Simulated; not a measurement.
Values are calculated unless marked as measured or tabulated.
Tm III, configuration [Kr] 4d10 4f13 5s1.75 5p6 6s0.25 (fractional occupations, a model configuration). Code: a radial shooting solver on a logarithmic mesh with Libxc functionals. Model: scalar-relativistic Kohn-Sham, PBEsol, spin-polarised, spherical densities, finite nucleus; open shells are filled with parallel spins first (spin-orbit coupling, left out, can overturn this in heavy ions); Fermi nuclear charge, rms radius 5.2256 fm.

Radial electron density D(r) = 4 pi r^2 rho(r):

```
   r/bohr * D(r) (the largest magnitude, 124, reaches the edge; | marks zero)
 0.001148 |  *
 0.001336 |   *
 0.001555 |    *
 0.001811 |     *
 0.002108 |       *
 0.002454 |         *
 0.002857 |           *
 0.003326 |             *
 0.003872 |                *
 0.004507 |                    *
 0.005247 |                       *
 0.006108 |                           *
 0.007111 |                               *
 0.008213 |                                  *
 0.009561 |                                     *
  0.01113 |                                       *
  0.01296 |                                        *
  0.01508 |                                        *
  0.01756 |                                       *
  0.02044 |                                     *
   0.0238 |                                    *
  0.02771 |                                    *
  0.03225 |                                     *
  0.03755 |                                         *
  0.04371 |                                              *
  0.05089 |                                                   *
  0.05924 |                                                      *
  0.06897 |                                                     *
  0.08029 |                                                 *
  0.09347 |                                            *
   0.1088 |                                         *
   0.1267 |                                          *
   0.1475 |                                              *
   0.1717 |                                                 *
   0.1999 |                                             *
   0.2327 |                                     *
   0.2709 |                           *
   0.3153 |                      *
   0.3671 |                       *
   0.4274 |                          *
   0.4975 |                          *
   0.5792 |                      *
   0.6743 |                *
    0.785 |           *
   0.9139 |        *
    1.055 |      *
    1.229 |    *
     1.43 |   *
    1.665 |  *
    1.939 | *
    2.257 |*
    2.627 *
    3.058 *
    3.561 *
    4.145 *
    4.826 *
    5.618 *
     6.54 *
    7.613 *
```

D(r) has 4 maxima, at r = 0.0137, 0.0617, 0.172, 0.467 bohr, and minima at 0.0262, 0.112, 0.331 bohr, inside which lie 1.91, 11.13, 29.69 electrons.

Timing: the calculation behind this took 0.28 s of wall time on one thread (processor not recorded).
